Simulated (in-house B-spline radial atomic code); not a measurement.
Successive ionisation energies of einsteinium; each step leads to the configuration of the next row (after the last: [Kr] 4d3/2(4) 4d5/2(4)). Dirac energy differences include first-order Breit, QED and recoil terms. NIST's values go from ground level to ground level; the uncertainty of those that are theory runs from under 0.1 % in few-electron ions to several per cent in heavy many-electron ones. Computed with a radial B-spline atomic code at the basis-set limit: Dirac-Hartree-Fock, jj configuration that fills j = l - 1/2 first, finite nuclei.

A number in brackets counts the electrons of a j subshell.

```tsv
ion	configuration	ionisation energy (eV)	tabulated value (eV)	tabulated kind	computed minus tabulated (eV)	highest orbital	largest mean radius (bohr)
Es40+	[Kr] 4d10 4f5/2(6) 4f7/2(7)	1898.3	1780	tabulated theory	118	4f7/2	0.31269
Es41+	[Kr] 4d10 4f5/2(6) 4f7/2(6)	1972.2	1870	tabulated theory	102	4f7/2	0.31091
Es42+	[Kr] 4d10 4f5/2(6) 4f7/2(5)	2047.2	1950	tabulated theory	97	4f7/2	0.30915
Es43+	[Kr] 4d10 4f5/2(6) 4f7/2(4)	?	?	tabulated theory	?	?	?
Es44+	[Kr] 4d10 4f5/2(6) 4f7/2(3)	?	?	tabulated theory	?	?	?
Es45+	[Kr] 4d10 4f5/2(6) 4f7/2(2)	2278.1	2220	tabulated theory	58	4f7/2	0.30416
Es46+	[Kr] 4d10 4f5/2(6) 4f7/2(1)	2357.1	2300	tabulated theory	57	4f7/2	0.3028
Es47+	[Kr] 4d10 4f5/2(6)	2467.3	2410	tabulated theory	57	4f5/2	0.30145
Es48+	[Kr] 4d10 4f5/2(5)	2548.9	2490	tabulated theory	59	4f5/2	0.30003
Es49+	[Kr] 4d10 4f5/2(4)	?	?	tabulated theory	?	?	?
Es50+	[Kr] 4d10 4f5/2(3)	2715.2	2680	tabulated theory	35	4f5/2	0.29721
Es51+	[Kr] 4d10 4f5/2(2)	2799.9	2760	tabulated theory	40	4f5/2	0.2958
Es52+	[Kr] 4d10 4f5/2(1)	2885.5	2850	tabulated theory	36	4f5/2	0.2944
Es53+	[Kr] 4d10	3293.8	3294	tabulated theory	0	4d5/2	0.29301
Es54+	[Kr] 4d3/2(4) 4d5/2(5)	3372.7	3370	tabulated theory	3	4d5/2	0.2919
```

(1) Fill in the row of Es43+.

(2) Fill in the row of Es44+.

(3) Fill in the row of Es49+.

## Answers

(1) ionisation energy (eV): 2123.1; tabulated value (eV): 2040; computed minus tabulated (eV): 83; highest orbital: 4f7/2; largest mean radius (bohr): 0.3074.

(2) ionisation energy (eV): 2200.1; tabulated value (eV): 2130; computed minus tabulated (eV): 70; highest orbital: 4f7/2; largest mean radius (bohr): 0.30565.

(3) ionisation energy (eV): 2631.6; tabulated value (eV): 2580; computed minus tabulated (eV): 52; highest orbital: 4f5/2; largest mean radius (bohr): 0.29862.

Time and hardware: 16 timed runs behind this took 0.38 to 1.9 s of wall time each (median 0.65 s), on one thread (processor not recorded).
